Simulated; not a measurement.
Reactions of CH6AlNO (`[CH3][Al]([NH2])[OH]`).

Computed with an electronic-structure code on PBE0-D4/def2-TZVP structures; ΔE is electronic, products minus reactants. CBS: MP2 limit from def2 TZ/QZ plus the TZ coupled-cluster correction, frozen cores. This one scheme is used for every species. Functionals use def2-TZVPP. B3LYP here is the variant with VWN-RPA as its local correlation; programs differ in this. Each species was taken in one conformer, which may not be the lowest.

```tsv
reaction	B3LYP-D4 (kJ/mol)
`[CH3][Al]([NH2])[OH]` + SiH₄ → `[NH2][Al]([OH])[SiH3]` + CH₄	-13
`[CH3][Al]([NH2])[OH]` + `CCS` → `CCSC` + `[NH2][AlH][OH]`	47
`[CH3][Al]([NH2])[OH]` + CH₄ → `[CH3][Al]([CH3])[NH2]` + H₂O	147
`[CH3][Al]([NH2])[OH]` + H₂S → `[CH3][Al]([OH])[SH]` + NH₃	-26
`[CH3][Al]([NH2])[OH]` + `BO` → `[BH2][Al]([CH3])[NH2]` + `OO`	650
`[CH3][Al]([NH2])[OH]` + `N=C(F)C=O` → `[CH3][Al]([NH2])[C](=N)F` + `O=CO`	69
`[CH3][Al]([NH2])[OH]` + CH₃NH₂ → `C[NH][Al]([NH2])[OH]` + CH₄	-85
`[CH3][Al]([NH2])[OH]` + `CCBCC` → `C[CH2][Al]([NH2])[OH]` + `CBCC`	7
`[CH3][Al]([NH2])[OH]` + `N=CF` → `[CH3][Al]([NH2])[C](=N)F` + H₂O	118
`[CH3][Al]([NH2])[OH]` + CH₃OH → `C[O][Al]([CH3])[OH]` + NH₃	-49
```

(1) Give the CCSD(T)/CBS values in the same order. (Estimate.)

Largest T1 diagnostic: 0.016, for `O=CO`.

Results:

(1) The program gave: -12, 48, 141, -28, 661, 79, -83, 8, 118, -45 kJ/mol.

Wall times of runs on species here (3 to 16 atoms): PBE0-D4/def2-TZVPP single point (26 runs), 0.2 to 14 s each; PBE0-D4/def2-TZVP vibrational analysis (25 runs), 0.8 s to 6.5 min each. They ran on 2 to 4 threads of various AMD EPYC, Arm Neoverse and Intel Xeon processors (where recorded). Some hosts were shared, so the times are rough. The program was a development build.
